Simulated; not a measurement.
Tm, configuration [Kr] 4d10 4f13 5s1 5p6 6s2 5f1 (not the ground configuration).

Method: scalar-relativistic Kohn-Sham, PBE, spin-unpolarised, spherical densities, point nucleus; computed with a radial shooting solver on a logarithmic mesh with Libxc functionals.

Energy parts (eV):
total: -369131.11
kinetic: 401272.45
electron-nucleus: -906617.40
Hartree: 143961.01
exchange-correlation: -7747.17

Orbitals (lengths in bohr, moments of r in powers of bohr; <r^-3> diverges for s and p1/2):
| orbital | occ. | eigenvalue (eV) | <r> | <r^-3> |
|---|---|---|---|---|
| 1s | 2 | -59303.75 | 0.02001 | - |
| 2s | 2 | -10014.73 | 0.08487 | - |
| 2p | 6 | -8842.879 | 0.07541 | 15130 |
| 3s | 2 | -2259.062 | 0.2209 | - |
| 3p | 6 | -1904.274 | 0.2203 | 3281 |
| 3d | 10 | -1466.627 | 0.1998 | 433.3 |
| 4s | 2 | -453.9685 | 0.4980 | - |
| 4p | 6 | -337.4847 | 0.5287 | 740.8 |
| 4d | 10 | -182.8549 | 0.5721 | 82.17 |
| 4f | 13 | -14.1618 | 0.7797 | 11.61 |
| 5s | 1 | -64.2202 | 1.217 | - |
| 5p | 6 | -37.0601 | 1.435 | 95.26 |
| 5f | 1 | -0.4268 | 16.77 | 0.001151 |
| 6s | 2 | -9.0276 | 3.345 | - |

The highest occupied level is 5f at -0.427 eV. The density falls to 0.001 e/bohr^3 at r = 4.70 bohr. Summed over all electrons, <r^2> = 367.0 bohr^2, which gives a Langevin (diamagnetic) susceptibility term of -291 x 10^-6 cm^3/mol.

Run time: the run behind this needed 0.21 s of wall time on one thread (processor not recorded).
